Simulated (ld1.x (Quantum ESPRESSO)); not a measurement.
# Logarithmic derivatives: As (Z = 33), PAW

arsenic, PAW, made with ld1.x (Quantum ESPRESSO) 7.5 (PBE, scalar-relativistic). Core [Ne] 3s2, reference 3p6 3d10 4s2 4p1 (charge +2). Waves: 4s (bound): rcut 1.50, rcutus 1.65 bohr; 4s channel at -1.15 Ry: rcut 1.50, rcutus 1.65 bohr; 3p (bound): rcut 0.85, rcutus 0.90 bohr; 4p (bound): rcut 0.85, rcutus 0.90 bohr; 3d (bound): rcut 0.70, rcutus 0.95 bohr; 3d channel at -3.05 Ry: rcut 0.70, rcutus 0.95 bohr. Local part: all-electron potential smoothed inside 0.80 bohr (lloc = -1). Core correction: Bessel-smoothed model core inside 0.45 bohr. Augmentation charge: BESSEL, radius 0.65 bohr.

The phase is arctan(r·u′/u) with u = r·R(r), unwrapped; energies in Ry, scanned from -13 to 5 Ry. A pole is an energy at which the radial function vanishes at the test radius. The pseudo phase is shifted by a multiple of π to meet the all-electron one at the reference energy, and phase errors are pseudo minus all-electron; the curves can meet again beyond the range given. Levels narrower than the energy grid can be missing from the lists of poles.

```tsv
channel	radius (bohr)	reference energy (Ry)	poles, all-electron	poles, pseudo	unbroken range about the reference energy with phases within 0.05 rad	phase error 1 Ry above the reference energy (rad)
s	1.79	-2.46	1.43	1.42	the whole range	+0.000
p	1.79	-1.67	-11.36, 3.21	-11.36, 3.19	the whole range	-0.000
d	1.79	-4.55	-4.41	-4.41	the whole range	+0.000
```

Note: ghost state, extra bound levels that the all-electron valence spectrum of the same l lacks: s at -434.5 eV (p not tested). A true bound ghost makes a file unfit for plane-wave use. Its overlap operator is not positive definite in a basis up to 400 Ry (lowest eigenvalue p -1.21), so the file is unfit for use: the generalised eigenproblem breaks down once the basis is large enough, and its test numbers describe a broken file.

Phases in the p channel:

| E (Ry) | all-electron | pseudo |
| --- | --- | --- |
| -13.00 | 1.389 | 1.389 |
| -12.04 | 1.369 | 1.369 |
| -11.08 | -1.731 | -1.731 |
| -10.12 | -1.768 | -1.768 |
| -9.16 | -1.787 | -1.787 |
| -8.20 | -1.807 | -1.807 |
| -7.24 | -1.832 | -1.832 |
| -6.28 | -1.865 | -1.865 |
| -5.32 | -1.912 | -1.912 |
| -4.36 | -1.987 | -1.987 |
| -3.40 | -2.123 | -2.123 |
| -2.44 | -2.435 | -2.435 |
| -1.48 | -3.267 | -3.267 |
| -0.52 | -4.115 | -4.115 |
| 0.44 | -4.437 | -4.438 |
| 1.40 | -4.579 | -4.580 |
| 2.36 | -4.661 | -4.662 |
| 3.32 | -4.718 | -4.720 |
| 4.28 | -4.764 | -4.766 |

Time and hardware: the calculation behind this took 3.3 s on one thread (processor not recorded).
